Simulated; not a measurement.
An input meant for ZrCp2(ox) (C₁₂H₁₀O₄Zr) (charge 0, singlet; scaled by 1.05).

```yaml
crystal:
  periodic: [false, false, false]
  atoms:
    - {symbol: Zr, position_ang: [0.052697, 0.002068, -0.002396]}
    - {symbol: C, position_ang: [-2.051159, 0.201933, 1.623335]}
    - {symbol: C, position_ang: [-1.077273, 1.255072, 2.049849]}
    - {symbol: C, position_ang: [0.136463, 0.565960, 2.604595]}
    - {symbol: C, position_ang: [-0.080926, -0.905435, 2.504810]}
    - {symbol: C, position_ang: [-1.427319, -1.136826, 1.881928]}
    - {symbol: H, position_ang: [-3.094373, 0.386732, 1.171802]}
    - {symbol: H, position_ang: [-1.232235, 2.395615, 1.978897]}
    - {symbol: H, position_ang: [1.084298, 1.086980, 3.000412]}
    - {symbol: H, position_ang: [0.671855, -1.722788, 2.808000]}
    - {symbol: H, position_ang: [-1.907443, -2.163537, 1.669791]}
    - {symbol: C, position_ang: [-1.888806, -0.659514, -1.694976]}
    - {symbol: C, position_ang: [-0.629290, -1.238629, -2.257607]}
    - {symbol: C, position_ang: [0.266242, -0.105472, -2.654925]}
    - {symbol: C, position_ang: [-0.440650, 1.174704, -2.344501]}
    - {symbol: C, position_ang: [-1.770275, 0.837757, -1.743003]}
    - {symbol: H, position_ang: [-2.793413, -1.256360, -1.303631]}
    - {symbol: H, position_ang: [-0.375292, -2.359490, -2.346573]}
    - {symbol: H, position_ang: [1.327930, -0.204393, -3.091225]}
    - {symbol: H, position_ang: [-0.015790, 2.234006, -2.503813]}
    - {symbol: H, position_ang: [-2.569249, 1.594281, -1.400150]}
    - {symbol: O, position_ang: [1.734618, 1.338050, 0.006215]}
    - {symbol: C, position_ang: [3.053482, 0.834316, 0.004372]}
    - {symbol: O, position_ang: [4.118112, 1.521196, -0.004571]}
    - {symbol: C, position_ang: [3.053772, -0.828446, 0.013811]}
    - {symbol: O, position_ang: [4.118464, -1.514806, 0.041247]}
    - {symbol: O, position_ang: [1.735548, -1.332994, -0.011714]}
basis:
  gaussian: {orbitals: def2-mTZVP}
hamiltonian: {xc: {name: HF}}
correlation: {method: mp2, frozen_orbitals: {Zr: 0}}
scf: {lower_state_search: full}
output: {forces: true}
```

```sh
$ dft run in.yaml --threads 2 --pin off --events-out ev --progress --plain --max-ram 22528MiB --backend cuda --devices 0, --max-vram 18GiB
```

Output, abridged:

```
Functional definition: HF
Error: "frozen_orbitals" has no count for C
```

Task: What is wrong with this run?

Result: Frozen orbitals are typed for one element alone, and the program wants a count for each (the count typed has to fit that element's core, too). The program refused the input.

The calculation behind this (27 atoms in its input) lasted 1 s of wall time on one NVIDIA H100 GPU, with 2 threads of AMD EPYC 7R13. The host and GPU were shared with other jobs. The program was a development build.
